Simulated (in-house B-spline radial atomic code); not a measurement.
Values are calculated unless marked as measured or tabulated.
## Extrapolating the RPA correlation energy in partial waves: Ts VI (Ts5+)

All-electron RPA on r2SCAN orbitals from a B-spline radial code for spherical atoms, scalar-relativistic (spin-free one-electron X2C), finite nucleus, configuration [Rn] 5f14 6d10 7s2. The configuration is carried over from the isoelectronic series. Without the two-electron picture change, the correlation of inner shells comes somewhat too large for so heavy an element. With empty states up to angular momentum L the sums are:

| L | E_c(L) (hartree) |
| --- | --- |
| 5 | -9.274019 |
| 6 | -10.021270 |
| 7 | -10.431196 |

For large l each further wave adds A/(l + 1/2)⁴, because the basis must build the cusp where two electrons meet.

Q: Estimate the limit from L = 6 and L = 7.

A: Wave 7 adds -0.409926, against a sum of (l + 1/2)⁻⁴ of 3.16049e-04, so A = -1297. The sum over l > 7 is ζ(4, 8.5) = 6.4602e-04, close to 1/(3 × 8³) = 6.5104e-04. The tail is -0.837913 and the limit -11.26911 hartree.

Q: How good is the estimate?

A: A run to L = 11 sums to -10.95546 and extrapolates to -11.14475 hartree, 21.66 millihartree from the run before, so it has not settled and is itself too deep. The estimate differs from that by -124.36 millihartree, while the bare sum at L = 7 misses 713.6 millihartree (6.4 %).

Time and hardware: 7 timed runs behind this took 6.2 to 12 s of wall time each (median 9.9 s), on one thread (processor not recorded).
